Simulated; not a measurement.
Exchange energies: the exact (Fock) value of the Kohn-Sham orbitals and density-functional approximations, in hartree. Species: Pb2+ [Hg]; Li+ [He]; Rg [Rn] 5f14 6d10 7s1; Eu+ [Xe] 4f7 6s1; Eu2+ [Xe] 4f7. Calculated with a radial shooting solver on a logarithmic mesh with Libxc functionals: non-relativistic Kohn-Sham, PBE, spin-polarised, spherical densities, point nucleus. Every spin shell is full or empty, so the densities are truly spherical. Functionals are evaluated on that one density, not self-consistently.

functional      Pb2+       Li+        Rg       Eu+      Eu2+
exact       -358.644  -1.63932  -586.915  -230.205  -230.091
LDA          -345.15   -1.4115   -567.58   -220.53   -220.40
PBEsol       -352.26   -1.5446   -577.55   -225.84   -225.70
RPBE         -357.83   -1.6451   -585.37   -230.00   -229.86
PW91         -358.79   -1.6220   -586.95   -230.59   -230.45
PW86         -357.21   -1.6474   -583.87   -229.88   -229.73
OPTX         -365.54   -1.6380   -600.07   -234.08   -233.95
SOGGA        -352.23   -1.5410   -577.52   -225.82   -225.68
G96          -360.30   -1.6418   -589.57   -231.48   -231.34
APBE         -359.50   -1.6431   -587.82   -231.18   -231.04
revTPSS      -355.41   -1.6444   -581.65   -228.39   -228.26
SCAN         -358.82   -1.6455   -586.58   -230.71   -230.58
MS2          -356.24   -1.6476   -582.77   -229.05   -228.91

Run times: 5 timed runs behind this needed 0.12 to 0.54 s of wall time each (median 0.39 s), on one thread (processor not recorded).
